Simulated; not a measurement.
Geometry (Å) of ZnCl₂, held fixed in a bent, stretched shape (the ground-state molecule is linear), basis def2-TZVPD:
```xyz
3

Zn    -0.33633    -0.31686    -0.43001
Cl     1.70737     0.63245    -0.98390
Cl    -1.11384    -0.07329     1.74274
```

Output of a run of the program:

```
WARN dft: RAYON_NUM_THREADS=1 ignored (pool sized by the plan → 1); use --threads N
Functional definition: wB97X
integrals: 0.11 GiB planned
1100 factors; their error is unknown
integrals: 0.14 GiB planned
195 factors; integrals over basis functions are off by at most 1.1e-4 eV
mean field: 0.80 GiB planned
mean field evaluation 1: about -73466.1161 eV, gradient 3.5e1 eV
mean field evaluation 2: about -73466.0307 eV, gradient 5.3e1 eV
mean field evaluation 4: about -73468.6186 eV, gradient 1.2e0 eV
mean field evaluation 8: about -73468.7091 eV, gradient 6.0e-2 eV
mean field evaluation 16: about -73468.7091 eV, gradient 8.6e-5 eV
mean field -73468.70910687 eV, -2699.9252607979 hartree, gradient 8.6e-5 eV, S^2 0.000000; 0 other end points of the search recorded, 0 dependent functions left out
reference -73468.70905608 eV, -2699.9252589312 hartree; 32, 32 occupied and 111, 111 virtual orbitals, 1100 factors
Total energy: -73468.70905608 eV, -2699.9252589312 hartree
```

Problem. Write an input that produces this run.

Solution. Several could match; the one computed here: 
Input:
```yaml
crystal:
  periodic: [false, false, false]
  atoms:
    - {symbol: Zn, position_ang: [-0.33633296, -0.31685854, -0.43001165]}
    - {symbol: Cl, position_ang: [1.70736839, 0.63245292, -0.98389702]}
    - {symbol: Cl, position_ang: [-1.11383964, -0.07329080, 1.74274111]}
basis:
  gaussian:
    orbitals: def2-TZVPD
hamiltonian:
  xc: {name: wB97X}
```
